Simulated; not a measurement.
[closo-1-(NCS)B7H6]2- (CH₆B₇NS²⁻): single points at one geometry.

```yaml
crystal:
  periodic: [false, false, false]
  atoms:
    - {symbol: B, position_ang: [-0.382462, -1.386808, 0.561633]}
    - {symbol: B, position_ang: [-0.541745, 0.024763, 1.446430]}
    - {symbol: B, position_ang: [-0.351604, 0.183463, -0.355250]}
    - {symbol: B, position_ang: [1.456010, 0.381860, -0.346249]}
    - {symbol: B, position_ang: [0.594479, 1.117857, 0.885329]}
    - {symbol: B, position_ang: [1.153212, -0.600052, 1.165644]}
    - {symbol: B, position_ang: [0.852226, -1.166133, -0.546309]}
    - {symbol: H, position_ang: [-1.065886, -2.395413, 0.686418]}
    - {symbol: H, position_ang: [-1.362131, 0.230231, 2.332254]}
    - {symbol: N, position_ang: [-1.332736, 0.693969, -1.346934]}
    - {symbol: C, position_ang: [-2.116765, 1.100899, -2.140438]}
    - {symbol: S, position_ang: [-3.203502, 1.664399, -3.239153]}
    - {symbol: H, position_ang: [2.354075, 0.894457, -1.002472]}
    - {symbol: H, position_ang: [0.751583, 2.263609, 1.288442]}
    - {symbol: H, position_ang: [1.964179, -1.022322, 1.985328]}
    - {symbol: H, position_ang: [1.231057, -1.984799, -1.374674]}
basis:
  gaussian: {orbitals: def2-SVP}
total_charge: -2
magnetization: {spin_polarized: true, initial_magnetization: 2}
hamiltonian: {xc: pbe0, dispersion: d4}
scf: {omitted_lower_state_checks: [starts]}
output: {orbitals: {seedname: orbitals}}
```

The file start.molden holds the orbitals of an earlier run on this structure, at another level or in another basis.

```sh
$ dft run in.yaml --threads 4 --pin off --events-out ev --progress --plain --max-ram 4787MiB
```

Output, abridged:

```
Functional definition: PBE0
1760 factors; integrals over basis functions are off by at most 1.2e-3 eV
mean field evaluation 1: about -18153.4892 eV, gradient 3.8e1 eV
mean field evaluation 2: about -17808.8599 eV, gradient 1.9e2 eV
mean field evaluation 4: about -18167.0341 eV, gradient 1.6e1 eV
mean field evaluation 8: about -18168.6264 eV, gradient 1.1e1 eV
mean field evaluation 16: about -18170.1486 eV, gradient 1.7e-2 eV
mean field evaluation 32: about -18170.1486 eV, gradient 3.9e-3 eV
mean field -18170.14859019 eV, -667.7406445203 hartree, gradient 1.7e-7 eV, S^2 2.007748; 0 other end points of the search recorded, 0 dependent functions left out
reference -18170.14862751 eV, -667.7406458920 hartree; 37, 35 occupied and 137, 139 virtual orbitals, 1760 factors
Total energy: -18170.67282162 eV, -667.7599096702 hartree
Checks for a lower state left out: starts
```

It took 3.9 min on 4 threads of Intel Xeon on a shared host, peak host memory 1 GiB.

As the first input, with `gaussian: {orbitals: def2-SVP, initial_orbitals: start.molden}`, `hamiltonian: {xc: r2scan, dispersion: d4}` (abridged; 2.8 min):

```
Functional definition: r2SCAN
mean field evaluation 16: about -18178.2218 eV, gradient 6.5e-5 eV
mean field evaluation 32: about -18178.2218 eV, gradient 7.4e-4 eV
mean field -18178.22179669 eV, -668.0373293870 hartree, gradient 3.9e-6 eV, S^2 2.008521
Total energy: -18178.37973755 eV, -668.0431336067 hartree
Checks for a lower state left out: starts
```

The first input with `gaussian: {orbitals: def2-SVP, initial_orbitals: start.molden}`, `hamiltonian: {xc: pbe, dispersion: d4}` (abridged; 37 s):

```
Functional definition: PBE
mean field -18168.04376702 eV, -667.6632936955 hartree, gradient 7.7e-6 eV, S^2 2.003313
Total energy: -18168.65814692 eV, -667.6858717403 hartree
Checks for a lower state left out: starts
```

Geometry: PBE-D4/def2-SVPD, that of the charge -2 singlet.

A multiply charged anion in the gas phase is held together partly by the finite basis. At PBE0-D4/def2-SVP, r2SCAN-D4/def2-SVP, PBE-D4/def2-SVP the highest occupied level of the charge -2 triplet lies above zero (up to 7.07 eV). The electron is either unbound and held by the finite basis, or the level is raised by self-interaction error.
